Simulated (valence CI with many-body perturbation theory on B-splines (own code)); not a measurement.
E1 line list for Cm⁶³⁺

Calculated by valence CI with perturbative core correlation (CI+MBPT): five valence electrons over a frozen Dirac-Fock core [Ar] 3d10, a basis of 11 s, 11 p, 10 d, 8 f, 5 g, 2 h functions for each j, with the one-electron correlation potential Σ1 (screened to all orders), the two-electron term Σ2, the three-electron term Σ3, Breit, model QED; selected single and double excitations, second order for the rest, scaled by the run's own slope (own B-spline code, finite nucleus).

The last digits are not significant, and no measured levels were compared; by estimate large intervals hold to a few tenths of a per cent, small ones and those within an open d or f shell to about a per cent. Among the levels kept, up to 2000 cm⁻¹ of a level comes from second order outside the variational space, and about a tenth of that is noise between levels of different J, which matters for small intervals.

Lines 101 to 150 of 533 in falling wavelength, among levels below 1277.1 eV, chosen from the strongest by gf and those to the six lowest levels. Wavelengths and rates use the calculated energies. Electric multipoles are in the length gauge, E1 and E2 with the static RPA response of the core. Weak lines are less certain than strong ones. Lines between different terms over intervals too small for the method are left out, as are lines whose strength nearly cancels. Where a level lies close to another of its J and parity, the split of strength between their lines is uncertain. The highest levels of a list are the least certain.

Levels are named by their leading jj configuration (3d3/2^4 stands for four electrons in 3d with j = 3/2), which in mixed levels can hold well under half, so a name can repeat and another be missing. Letters in brackets count levels of one name in rising energy.

```
λ vac (Å)                               Upper                               Lower   A (s⁻¹)  S (a.u.) with core polarisation  S without
    45.16  (4s^2 4p1/2 4d3/2 4f7/2) J=7/2 [b]  (4s^2 4p1/2 4p3/2 4f5/2) J=5/2 [c]  5.38e+10                         1.96e-02   2.03e-02
    45.16      (4s 4p1/2^2 4p3/2 4f7/2) J=3/2      (4s 4p1/2^2 4p3/2 4d5/2) J=1/2  2.02e+11                         3.68e-02   3.82e-02
    45.05  (4s 4p1/2^2 4p3/2 4f7/2) J=7/2 [a]  (4s 4p1/2^2 4p3/2 4d5/2) J=7/2 [a]  5.09e+10                         1.84e-02   1.91e-02
    45.04  (4s^2 4p1/2 4p3/2 4f7/2) J=7/2 [c]  (4s^2 4p1/2 4p3/2 4d5/2) J=5/2 [b]  5.93e+10                         2.14e-02   2.22e-02
    44.72      (4s^2 4p1/2 4p3/2 4f7/2) J=3/2      (4s^2 4p1/2 4p3/2 4d5/2) J=1/2  1.83e+11                         3.23e-02   3.36e-02
    44.61  (4s^2 4p1/2 4p3/2 4f7/2) J=5/2 [b]  (4s^2 4p1/2 4p3/2 4d5/2) J=3/2 [b]  2.01e+11                         5.28e-02   5.48e-02
    44.45  (4s 4p1/2^2 4p3/2 4f7/2) J=9/2 [a]  (4s 4p1/2^2 4p3/2 4d5/2) J=7/2 [a]  1.12e+11                         4.84e-02   5.02e-02
    44.01  (4s^2 4p1/2 4d3/2 4f7/2) J=9/2 [a]      (4s^2 4p1/2 4d3/2 4d5/2) J=9/2  5.94e+10                         2.50e-02   2.60e-02
    43.92  (4s 4p1/2^2 4p3/2 4f7/2) J=7/2 [a]  (4s 4p1/2^2 4p3/2 4d5/2) J=5/2 [a]  1.43e+11                         4.78e-02   4.96e-02
    43.91  (4s 4p1/2^2 4p3/2 4f7/2) J=5/2 [b]  (4s 4p1/2^2 4p3/2 4d5/2) J=3/2 [b]  1.81e+11                         4.53e-02   4.70e-02
    43.88  (4s 4p1/2^2 4p3/2 4f7/2) J=5/2 [a]  (4s 4p1/2^2 4p3/2 4d5/2) J=3/2 [a]  2.67e+11                         6.67e-02   6.93e-02
    43.83  (4s^2 4p1/2 4d3/2 4f7/2) J=5/2 [a]  (4s^2 4p1/2 4d3/2 4d5/2) J=3/2 [a]  2.24e+11                         5.58e-02   5.80e-02
    43.63          (4s^2 4p1/2^2 4f7/2) J=7/2          (4s^2 4p1/2^2 4d5/2) J=5/2  4.24e+11                         1.39e-01   1.45e-01
    43.57  (4s^2 4p1/2 4d3/2 4f7/2) J=5/2 [b]  (4s^2 4p1/2 4d3/2 4d5/2) J=3/2 [b]  2.94e+11                         7.21e-02   7.49e-02
    43.48  (4s^2 4p1/2 4d3/2 4f7/2) J=7/2 [a]      (4s^2 4p1/2 4d3/2 4d5/2) J=5/2  2.54e+11                         8.24e-02   8.57e-02
    43.47      (4s^2 4p1/2 4d3/2 4f7/2) J=3/2      (4s^2 4p1/2 4d3/2 4d5/2) J=1/2  2.22e+11                         3.60e-02   3.75e-02
    43.42  (4s^2 4p1/2 4d3/2 4f7/2) J=9/2 [a]      (4s^2 4p1/2 4d3/2 4d5/2) J=7/2  3.15e+11                         1.27e-01   1.32e-01
    43.33  (4s^2 4p1/2 4d3/2 4f5/2) J=3/2 [b]      (4s^2 4p1/2 4d3/2 4d5/2) J=1/2  1.14e+11                         1.83e-02   1.90e-02
    43.29  (4s^2 4p1/2 4d3/2 4f7/2) J=7/2 [b]  (4s^2 4p1/2 4p3/2 4f5/2) J=5/2 [b]  2.14e+11                         6.84e-02   7.11e-02
    43.24  (4s^2 4p1/2 4p3/2 4f7/2) J=7/2 [b]  (4s^2 4p1/2 4p3/2 4d5/2) J=5/2 [a]  2.51e+11                         8.02e-02   8.33e-02
    43.17  (4s^2 4p1/2 4d3/2 4f7/2) J=5/2 [a]      (4s^2 4p1/2 4d3/2 4d5/2) J=5/2  1.43e+11                         3.40e-02   3.54e-02
    43.15      (4s^2 4p1/2 4d3/2 4f7/2) J=3/2  (4s^2 4p1/2 4d3/2 4d5/2) J=3/2 [a]  1.56e+11                         2.48e-02   2.58e-02
    43.13  (4s 4p1/2^2 4p3/2 4f7/2) J=7/2 [b]  (4s 4p1/2^2 4p3/2 4d5/2) J=7/2 [b]  7.92e+10                         2.51e-02   2.61e-02
    43.10  (4s^2 4p1/2 4d3/2 4f7/2) J=7/2 [a]      (4s^2 4p1/2 4d3/2 4d5/2) J=7/2  1.10e+11                         3.48e-02   3.62e-02
    43.09     (4s^2 4p1/2 4d3/2 4f7/2) J=11/2      (4s^2 4p1/2 4d3/2 4d5/2) J=9/2  2.94e+11                         1.39e-01   1.45e-01
    42.98  (4s 4p1/2^2 4p3/2 4f5/2) J=7/2 [b]  (4s 4p1/2^2 4p3/2 4d5/2) J=5/2 [a]  1.34e+11                         4.19e-02   4.36e-02
    42.96  (4s 4p1/2^2 4p3/2 4f7/2) J=9/2 [b]  (4s 4p1/2^2 4p3/2 4d5/2) J=7/2 [b]  3.06e+11                         1.20e-01   1.24e-01
    42.96  (4s^2 4p1/2 4p3/2 4f7/2) J=5/2 [a]  (4s^2 4p1/2 4p3/2 4d5/2) J=3/2 [a]  4.41e+11                         1.04e-01   1.08e-01
    42.88  (4s^2 4p1/2 4p3/2 4f7/2) J=7/2 [c]  (4s^2 4p1/2 4p3/2 4d5/2) J=5/2 [a]  1.00e+11                         3.11e-02   3.23e-02
    42.83  (4s^2 4p1/2 4d3/2 4f7/2) J=9/2 [b]  (4s^2 4p1/2 4p3/2 4f5/2) J=7/2 [b]  8.75e+10                         3.39e-02   3.53e-02
    42.74      (4s 4p1/2^2 4p3/2 4f7/2) J=3/2  (4s 4p1/2^2 4p3/2 4d5/2) J=3/2 [a]  2.27e+11                         3.50e-02   3.64e-02
    42.65  (4s^2 4p1/2 4d3/2 4f7/2) J=9/2 [b]  (4s^2 4p1/2 4p3/2 4f5/2) J=7/2 [a]  2.31e+11                         8.83e-02   9.18e-02
    42.57  (4s 4p1/2^2 4p3/2 4f7/2) J=5/2 [a]  (4s 4p1/2^2 4p3/2 4d5/2) J=5/2 [a]  1.59e+11                         3.64e-02   3.79e-02
    42.27     (4s^2 4p1/2 4p3/2 4f7/2) J=11/2      (4s^2 4p1/2 4p3/2 4d5/2) J=9/2  4.97e+11                         2.22e-01   2.31e-01
    42.13  (4s^2 4p1/2 4p3/2 4f7/2) J=9/2 [b]      (4s^2 4p1/2 4p3/2 4d5/2) J=9/2  1.77e+11                         6.52e-02   6.79e-02
    42.01     (4s 4p1/2^2 4p3/2 4f7/2) J=11/2      (4s 4p1/2^2 4p3/2 4d5/2) J=9/2  4.62e+11                         2.03e-01   2.11e-01
    41.88  (4s^2 4p1/2 4p3/2 4f7/2) J=9/2 [a]  (4s^2 4p1/2 4p3/2 4d5/2) J=7/2 [a]  5.73e+11                         2.08e-01   2.16e-01
    41.65  (4s^2 4p1/2 4p3/2 4f7/2) J=5/2 [b]  (4s^2 4p1/2 4p3/2 4d5/2) J=5/2 [a]  2.61e+11                         5.58e-02   5.81e-02
    41.55  (4s 4p1/2^2 4p3/2 4f7/2) J=9/2 [b]  (4s 4p1/2^2 4p3/2 4d5/2) J=7/2 [a]  1.80e+11                         6.37e-02   6.63e-02
    41.35  (4s 4p1/2^2 4p3/2 4f7/2) J=9/2 [a]      (4s 4p1/2^2 4p3/2 4d5/2) J=9/2  1.70e+11                         5.92e-02   6.16e-02
    41.07      (4s^2 4p1/2 4p3/2 4f7/2) J=3/2  (4s^2 4p1/2 4p3/2 4d5/2) J=3/2 [a]  2.60e+11                         3.56e-02   3.71e-02
    41.04  (4s^2 4p1/2 4p3/2 4f7/2) J=7/2 [c]  (4s^2 4p1/2 4p3/2 4d5/2) J=7/2 [a]  1.05e+11                         2.87e-02   2.99e-02
    40.90  (4s^2 4p1/2 4p3/2 4f7/2) J=9/2 [b]  (4s^2 4p1/2 4p3/2 4d5/2) J=7/2 [a]  4.82e+10                         1.63e-02   1.70e-02
    40.74  (4s 4p1/2^2 4p3/2 4f7/2) J=7/2 [b]  (4s 4p1/2^2 4p3/2 4d5/2) J=5/2 [a]  5.89e+10                         1.57e-02   1.63e-02
    40.71  (4s^2 4p1/2 4p3/2 4d5/2) J=7/2 [a]          (4s^2 4p1/2 4p3/2^2) J=5/2  2.31e+09                         6.16e-04   6.41e-04
    40.70  (4s^2 4p1/2 4p3/2 4d5/2) J=3/2 [a]          (4s^2 4p1/2 4p3/2^2) J=1/2  5.87e+09                         7.82e-04   8.14e-04
    40.40  (4s 4p1/2^2 4d3/2 4d5/2) J=7/2 [b]  (4s 4p1/2^2 4p3/2 4d3/2) J=5/2 [b]  2.04e+11                         5.32e-02   5.54e-02
    40.35          (4s 4p1/2^2 4d5/2^2) J=5/2  (4s 4p1/2^2 4p3/2 4d5/2) J=3/2 [b]  4.47e+11                         8.69e-02   9.05e-02
    40.34  (4s 4p1/2^2 4p3/2 4d5/2) J=3/2 [a]          (4s 4p1/2^2 4p3/2^2) J=3/2  3.19e+11                         4.14e-02   4.31e-02
    40.01  (4s 4p1/2^2 4d3/2 4d5/2) J=5/2 [b]  (4s 4p1/2^2 4p3/2 4d3/2) J=5/2 [b]  1.77e+11                         3.36e-02   3.50e-02
```

A run of the calculation behind this needed 5.5 min on one thread of Arm Neoverse V1. The host was shared with other jobs.
